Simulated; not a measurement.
S2+, 14 electrons, occupied as [Ne] 3s2 3p2. All-electron calculation, non-relativistic Kohn-Sham, PBEsol, spin-unpolarised, spherical densities, point nucleus. Program: a radial shooting solver on a logarithmic mesh with Libxc functionals.

Unscreened Slater integrals over Kohn-Sham orbitals (hartree).

F0(3p,3p): 0.51109
F2(3p,3p): 0.26036
F0(3p,3s): 0.53762
G1(3p,3s): 0.35867
F0(3p,2p): 0.69325
F2(3p,2p): 0.12046
G0(3p,2p): 0.048857
G2(3p,2p): 0.048684
F0(3p,2s): 0.68491
G1(3p,2s): 0.037550
F0(3s,3s): 0.56898
F0(3s,2p): 0.75451
G1(3s,2p): 0.057463
F0(3s,2s): 0.74758
G0(3s,2s): 0.045906
F0(2p,2p): 2.0736
F2(2p,2p): 0.95962
F0(2p,2s): 1.9593
G1(2p,2s): 1.1599
F0(2s,2s): 1.8838

Derived for the open shells (J is the average intra-shell exchange parameter used in DFT+U). 3p: J = F2/5 = 0.05207 hartree; in LS coupling 1D lies 6 F2/25 = 0.06249 hartree above 3P.

Timing: the run behind this took 0.05 s of wall time on one thread of Arm Neoverse V2. The host was shared with other jobs.
